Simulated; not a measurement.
Values are calculated unless marked as measured or tabulated.
Hs X, configuration [Rn] 5f13.

Code: a radial shooting solver on a logarithmic mesh with Libxc functionals. Model: scalar-relativistic Kohn-Sham, PW91, spin-unpolarised, spherical densities, point nucleus.

Energy parts (hartree):
part                        energy
total                  -42608.1134
kinetic                 55457.9267
electron-nucleus      -112274.1462
Hartree                 14843.7826
exchange-correlation     -635.6765

Orbitals (lengths in bohr, moments of r in powers of bohr; <r^-3> diverges for s and p1/2):
orbital  occ.  eigenvalue (hartree)   <1/r>       <r^4>  <r^-3>      <r^2>
1s          2             -6442.419   173.9   7.693e-08       -  0.0001580
2s          2             -1292.375   40.92   9.619e-06       -   0.002312
2p          6             -990.7636   29.84  0.00001108   97710   0.002341
3s          2             -346.0753   14.66   0.0003417       -    0.01500
3p          6             -265.3048   11.65   0.0004874   25320    0.01764
3d         10             -213.6258   10.56   0.0003891    2337    0.01498
4s          2             -100.1237   6.403    0.006445       -    0.06727
4p          6             -74.00763   5.269     0.01018    7227    0.08395
4d         10             -54.32031   4.728     0.01240   625.8    0.09052
4f         14             -35.48375   4.377     0.01160   146.5    0.08281
5s          2             -28.48700   3.012     0.09627       -     0.2634
5p          6             -19.90113   2.483      0.1729    2007     0.3505
5d         10             -12.84894   2.115      0.3028   151.6     0.4544
5f         13              -6.33424   1.673      0.7960   24.71     0.6947
6s          2              -8.52396   1.366       1.664       -      1.098
6p          6              -6.18195   1.091       3.575   425.1      1.604
6d          0              -4.22267  0.8565       8.773   26.12      2.496
6f          0              -2.62617  0.6153       31.76   3.579      4.756
7s          0              -3.79224  0.6795       22.50       -      4.113
7p          0              -3.03183  0.5747       42.79   133.3      5.676

The highest occupied level is 6p at -168.22 eV. For comparison, the ionisation energy in NIST's Atomic Spectra Database is 174 eV (theoretical). In exact Kohn-Sham theory the highest level is minus the ionisation energy, but local and semilocal functionals leave it too shallow, through self-interaction and a potential that decays too fast; potentials with the right tail come closer. The density falls to 0.001 e/bohr^3 at r = 2.53 bohr.

Beside tabulated values, note that spin-unpolarised runs miss the spin-polarisation part of the exchange energy of open shells, and scalar-relativistic runs lack spin-orbit coupling.

Run time: the run behind this took 0.22 s on one thread (processor not recorded).
